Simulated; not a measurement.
The multiplicity was assumed; other spin states weren't computed. def2 core potentials replace the inner electrons of W. The geometry has D4h symmetry (within 0.05 Å) and had no frequency check at the DFT level, so a distortion to lower symmetry isn't ruled out.

Species: W4O12 started as a ring (charge 0, multiplicity 1).

These are PBE-D3(BJ)/def2-SVP in values and carry that method's errors. No frequencies were computed at this level.

Input:
```yaml
crystal:
  periodic: [false, false, false]
  atoms:
    - { symbol: W, position_ang: [2.6708, -0.001, 0.0023] }
    - { symbol: W, position_ang: [-0.0069, 2.6677, -0.0043] }
    - { symbol: W, position_ang: [-2.671, 0.0064, -0.0085] }
    - { symbol: W, position_ang: [0.0059, -2.6699, -0.0052] }
    - { symbol: O, position_ang: [1.3966, 1.3946, 0.0012] }
    - { symbol: O, position_ang: [-1.4315, 1.4278, -0.0005] }
    - { symbol: O, position_ang: [-1.3964, -1.3962, 0.0082] }
    - { symbol: O, position_ang: [1.4413, -1.4398, 0.0073] }
    - { symbol: O, position_ang: [3.6073, 0.0137, 1.4123] }
    - { symbol: O, position_ang: [3.6268, 0.0077, -1.3939] }
    - { symbol: O, position_ang: [0.0012, 3.6017, 1.4079] }
    - { symbol: O, position_ang: [0.0034, 3.6211, -1.4021] }
    - { symbol: O, position_ang: [-3.6157, 0.0018, 1.3967] }
    - { symbol: O, position_ang: [-3.6172, -0.0045, -1.4113] }
    - { symbol: O, position_ang: [-0.0084, -3.6162, 1.3986] }
    - { symbol: O, position_ang: [-0.0063, -3.6148, -1.4088] }
basis:
  gaussian: { orbitals: def2-svp }
hamiltonian:
  xc: pbe
  dispersion: d3bj
relax:
  max_steps: 150
```

Output:

```
Functional definition: PBE
2944 factors; their error is unknown
mean field evaluation 1: about -31770.1210 eV, gradient 2.1e2 eV
mean field evaluation 2: about -30487.3780 eV, gradient 7.1e2 eV
mean field evaluation 4: about -31841.0302 eV, gradient 7.2e1 eV
mean field evaluation 8: about -31850.6889 eV, gradient 2.7e0 eV
mean field evaluation 16: about -31850.5432 eV, gradient 2.8e-1 eV
mean field -31850.54323112 eV, -1170.4858746702 hartree, gradient 5.2e-5 eV, S^2 0.000000; 0 other end points of the search recorded, 0 dependent functions left out
reference -31850.54333986 eV, -1170.4858786663 hartree; 76, 76 occupied and 220, 220 virtual orbitals, 2944 factors
relax step   1: F+E_penalty+E_count = -31851.23519385 eV  Δ(F+E_penalty+E_count) = +0.000e0 eV  max|allowed force component| = 3.036e0 eV/Å  Δτ_max = 0.0000 Å  (48 SCF iters, accepted)
these checks for a lower state are left out or cut short: starts, cluster_reference, orbital_swaps, neighbouring_geometries, increment
2944 factors; their error is unknown
mean field evaluation 32: about -31850.0858 eV, gradient 1.4e2 eV
mean field -31851.25136721 eV, -1170.5118981915 hartree, gradient 1.9e-5 eV, S^2 0.000000; 0 other end points of the search recorded, 0 dependent functions left out
reference -31851.25147717 eV, -1170.5119022325 hartree; 76, 76 occupied and 220, 220 virtual orbitals, 2944 factors
relax step   2: F+E_penalty+E_count = -31851.92455066 eV  Δ(F+E_penalty+E_count) = -6.894e-1 eV  max|allowed force component| = 2.167e-1 eV/Å  Δτ_max = 0.1474 Å  (45 SCF iters, accepted)
these checks for a lower state are left out or cut short: starts, cluster_reference, orbital_swaps, neighbouring_geometries, increment
2944 factors; their error is unknown
mean field -31851.27803367 eV, -1170.5128781659 hartree, gradient 2.4e-5 eV, S^2 0.000000; 0 other end points of the search recorded, 0 dependent functions left out
reference -31851.27814356 eV, -1170.5128822043 hartree; 76, 76 occupied and 220, 220 virtual orbitals, 2944 factors
relax step   3: F+E_penalty+E_count = -31851.95299422 eV  Δ(F+E_penalty+E_count) = -2.844e-2 eV  max|allowed force component| = 7.495e-2 eV/Å  Δτ_max = 0.0347 Å  (40 SCF iters, accepted)
these checks for a lower state are left out or cut short: starts, cluster_reference, orbital_swaps, neighbouring_geometries, increment
2944 factors; their error is unknown
mean field -31851.27976232 eV, -1170.5129416925 hartree, gradient 1.6e-5 eV, S^2 0.000000; 0 other end points of the search recorded, 0 dependent functions left out
reference -31851.27987223 eV, -1170.5129457317 hartree; 76, 76 occupied and 220, 220 virtual orbitals, 2944 factors
relax step   4: F+E_penalty+E_count = -31851.95476595 eV  Δ(F+E_penalty+E_count) = -1.772e-3 eV  max|allowed force component| = 3.192e-3 eV/Å  Δτ_max = 0.0255 Å  (41 SCF iters, accepted)
2944 factors; their error is unknown
mean field evaluation 64: about -31851.4432 eV, gradient 5.3e-1 eV
mean field -31851.27976232 eV, -1170.5129416925 hartree, gradient 1.7e-5 eV, S^2 0.000000; 1 other end points of the search recorded, 0 dependent functions left out
reference -31851.27987223 eV, -1170.5129457317 hartree; 76, 76 occupied and 220, 220 virtual orbitals, 2944 factors
Total energy: -31851.95487586 eV, -1170.5377516575 hartree
Atom 0 at     2.665164    -0.000847     0.005694 Å, force    -0.001879     0.000113     0.000018 eV/Å
Atom 1 at    -0.002137     2.665170     0.000731 Å, force     0.000724    -0.002664     0.000063 eV/Å
Atom 2 at    -2.665187     0.000852    -0.003715 Å, force     0.003024    -0.000010     0.000080 eV/Å
Atom 3 at     0.002118    -2.665124    -0.000580 Å, force     0.000462     0.003192    -0.000000 eV/Å
Atom 4 at     1.540893     1.541615     0.002804 Å, force     0.000336     0.001482     0.000005 eV/Å
Atom 5 at    -1.552747     1.552017    -0.000931 Å, force     0.000820    -0.001909     0.000131 eV/Å
Atom 6 at    -1.540956    -1.541650     0.003823 Å, force    -0.000683    -0.000796    -0.000398 eV/Å
Atom 7 at     1.552792    -1.551997     0.004887 Å, force    -0.002576     0.000531     0.000085 eV/Å
Atom 8 at     3.688532     0.004070     1.387776 Å, force    -0.001461    -0.000316    -0.000535 eV/Å
Atom 9 at     3.693289     0.002386    -1.372852 Å, force    -0.001443    -0.000274     0.000498 eV/Å
Atom 10 at    -0.000237     3.691107     1.380905 Å, force    -0.000408    -0.001474    -0.000196 eV/Å
Atom 11 at     0.003197     3.690786    -1.379665 Å, force    -0.000392    -0.001450     0.000141 eV/Å
Atom 12 at    -3.697841    -0.001328     1.371442 Å, force     0.001569     0.000411    -0.000250 eV/Å
Atom 13 at    -3.684038    -0.005229    -1.389106 Å, force     0.001270     0.000466     0.000256 eV/Å
Atom 14 at    -0.002084    -3.697702     1.374631 Å, force     0.000302     0.001522    -0.000348 eV/Å
Atom 15 at    -0.000858    -3.684026    -1.385944 Å, force     0.000336     0.001176     0.000450 eV/Å
Dipole moment:    -0.000176    -0.000020     0.002965 e Å
```

Cost: very roughly 4 core-minutes.
